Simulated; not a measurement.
Someone proposes this structure and relaxes it. [SiH5]−, start shape: square pyramidal.

```xyz
6

Si     0.0000     0.0000    -0.0408
H      0.0000     0.0000     1.4134
H      1.4224     0.0000    -0.3431
H      0.0000     1.4224    -0.3431
H     -1.4224     0.0000    -0.3431
H      0.0000    -1.4224    -0.3431
```
Charge -1, spin multiplicity 1.

Method: Hartree-Fock/def2-TZVPD, restricted.

After 5 energy evaluations the energy has fallen by 11.4 kcal/mol and the intended bonds are there, in a shape that is square pyramidal. The end point (C4v): first-order saddle, 494i cm⁻¹. The lowest imaginary mode moves mainly H4, H3, H6, H5. The symmetry of the start probably held the run here.
Followed downhill from there, the structure relaxes by a further 3.33 kcal/mol and now the bonds are those of the previous point, in a shape that is trigonal bipyramidal (now against before: H–Si 1.52/1.62 against 1.50/1.57 Å; sorted bond angles differing by up to 36°). The end point (D3h): minimum.

Final distances Si1–H2 1.518 Å, Si1–H3 1.518 Å, Si1–H4 1.623 Å, Si1–H5 1.518 Å, Si1–H6 1.623 Å; angles at Si1 90, 90, 90, 90, 90, 90, 120, 120, 120, 180°.

Bonds are judged by distance (1.2 times the sum of covalent radii, 1.32 for bridging hydrogen, 1.5 where pieces are held stiffly; atoms across a flat four-ring of two O, N, S or halogen bridges, and doubly bridged s-block atoms, are not joined).
